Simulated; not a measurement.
All-electron atom: P9+ in [He] 2s2 2p2.

All-electron calculation, scalar-relativistic Kohn-Sham, PBE, spin-polarised, spherical densities, finite nucleus; open shells are filled with parallel spins first; Fermi nuclear charge, rms radius 3.1889 fm. Program: a radial shooting solver on a logarithmic mesh with Libxc functionals.

Energy parts (eV):
total: -7960.576
kinetic: 7996.632
electron-nucleus: -17119.081
Hartree: 1574.797
exchange-correlation: -412.925

Orbitals (lengths in bohr, moments of r in powers of bohr; r(90%) holds 90 % of the orbital's charge):
[
 {"orbital": "1s up", "occ.": "1", "eigenvalue (eV)": "-2422.507", "r(90%)": "0.184"},
 {"orbital": "1s down", "occ.": "1", "eigenvalue (eV)": "-2417.058", "r(90%)": "0.184"},
 {"orbital": "2s up", "occ.": "1", "eigenvalue (eV)": "-437.7920", "r(90%)": "0.712"},
 {"orbital": "2s down", "occ.": "1", "eigenvalue (eV)": "-426.7239", "r(90%)": "0.721"},
 {"orbital": "2p up", "occ.": "2", "eigenvalue (eV)": "-399.4102", "r(90%)": "0.663"},
 {"orbital": "2p down", "occ.": "0", "eigenvalue (eV)": "-386.8106", "r(90%)": "0.674"}
]

The highest occupied level is 2p up at -399.41 eV. Spin moment in Bohr magnetons: 2. For comparison, the ionisation energy in NIST's Atomic Spectra Database is 424.4 eV (semi-empirical). In exact Kohn-Sham theory the highest level is minus the ionisation energy, but local and semilocal functionals leave it too shallow, through self-interaction and a potential that decays too fast; potentials with the right tail come closer. The spin density at the nucleus is -0.527 e/bohr^3 (1s -3.537, 2s 3.010). The density falls to 0.001 e/bohr^3 at r = 1.33 bohr. Summed over all electrons, <r^2> = 0.9434 bohr^2, which gives a Langevin (diamagnetic) susceptibility term of -0.747 x 10^-6 cm^3/mol. The electron density at the nucleus is 2435 e/bohr^3 (large components only).

Time and hardware: the run behind this took 0.12 s of wall time on one thread (processor not recorded).
